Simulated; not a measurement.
The numbers below are computed, except where a source is named.
Pu4+, 90 electrons, occupied as [Rn] 5f4. Code: a radial shooting solver on a logarithmic mesh with Libxc functionals. Model: scalar-relativistic Kohn-Sham, PBE, spin-polarised, spherical densities, finite nucleus; open shells are filled with parallel spins first (spin-orbit coupling, left out, can overturn this in heavy ions); Fermi nuclear charge, rms radius 5.8948 fm.

X-ray form factor f0, the Fourier transform of the density (f0(0) = 90):

sin(theta)/lambda (1/angstrom)  f0 (electrons)
0.05                                    89.150
0.1                                     86.749
0.15                                    83.192
0.2                                     78.979
0.25                                    74.569
0.3                                     70.294
0.4                                     62.738
0.5                                     56.546
0.6                                     51.341
0.8                                     42.873
1                                       36.374
1.25                                    30.138
1.5                                     25.178
2                                       18.211

The run behind this needed 0.38 s on one thread (processor not recorded).
